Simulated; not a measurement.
Values are calculated unless marked as measured or tabulated.
Problem. Species: Cm2+. Configuration: [Rn] 5f6.5 7p1.5 (fractional occupations, a model configuration). Level of theory: scalar-relativistic Kohn-Sham, PBE, spin-polarised, spherical densities, point nucleus; open shells are filled with parallel spins first (spin-orbit coupling, left out, can overturn this in heavy ions) (a radial shooting solver on a logarithmic mesh with Libxc functionals). Some entries of the table are withheld. Estimate them.

| orbital | occ. | eigenvalue (eV) | <r^2> (bohr^2) | <1/r> (bohr^-1) |
|---|---|---|---|---|
| 1s up | 1 | -129006.6 | 0.0002308 | 133.4 |
| 1s down | 1 | -129006.6 | 0.0002308 | 133.4 |
| 2s up | 1 | -24540.88 | 0.003430 | 31.43 |
| 2s down | 1 | -24540.86 | 0.003430 | 31.43 |
| 2p up | 3 | -20045.29 | 0.003149 | 25.51 |
| 2p down | 3 | -20045.26 | 0.003149 | 25.51 |
| 3s up | 1 | -6299.464 | 0.02200 | 11.53 |
| 3s down | 1 | -6298.659 | 0.02199 | 11.53 |
| 3p up | 3 | -5065.401 | 0.02405 | 9.879 |
| 3p down | 3 | -5064.551 | 0.02404 | 9.879 |
| 3d up | 5 | -4071.150 | 0.02010 | 9.117 |
| 3d down | 5 | -4070.484 | 0.02010 | 9.118 |
| 4s up | 1 | -1663.469 | 0.1006 | 5.041 |
| 4s down | 1 | -1662.948 | 0.1006 | 5.040 |
| 4p up | 3 | -1261.418 | 0.1189 | 4.376 |
| 4p down | 3 | -1260.988 | 0.1189 | 4.376 |
| 4d up | 5 | -883.3305 | 0.1291 | 3.952 |
| 4d down | 5 | -882.8521 | 0.1290 | 3.952 |
| 4f up | 7 | -491.5638 | 0.1250 | 3.613 |
| 4f down | 7 | -490.7926 | 0.1249 | 3.613 |
| 5s up | 1 | -396.3858 | 0.4205 | 2.302 |
| 5s down | 1 | -393.8387 | 0.4182 | 2.311 |
| 5p up | 3 | -269.8723 | 0.5389 | 1.970 |
| 5p down | 3 | -266.5468 | 0.5355 | 1.979 |
| 5d up | 5 | (1) | 0.7345 | 1.649 |
| 5d down | 5 | (2) | 0.7304 | 1.657 |
| 6s up | 1 | -77.8931 | 1.963 | 0.9988 |
| 6s down | 1 | -74.0861 | 2.004 | 0.9866 |
| 6p up | 3 | (3) | 2.960 | 0.7963 |
| 6p down | 3 | (4) | 3.062 | 0.7798 |
| 5f up | 6.5 | -28.8379 | 1.639 | 1.125 |
| 5f down | 0 | -24.7941 | 1.739 | 1.109 |
| 7p up | 1.5 | -13.3095 | 17.59 | 0.3114 |

Solution. 
(1) 5d up eigenvalue (eV): -143.6457
(2) 5d down eigenvalue (eV): -139.6410
(3) 6p up eigenvalue (eV): -46.6104
(4) 6p down eigenvalue (eV): -43.7633

Timing: the calculation behind this needed 0.49 s of wall time on one thread (processor not recorded).
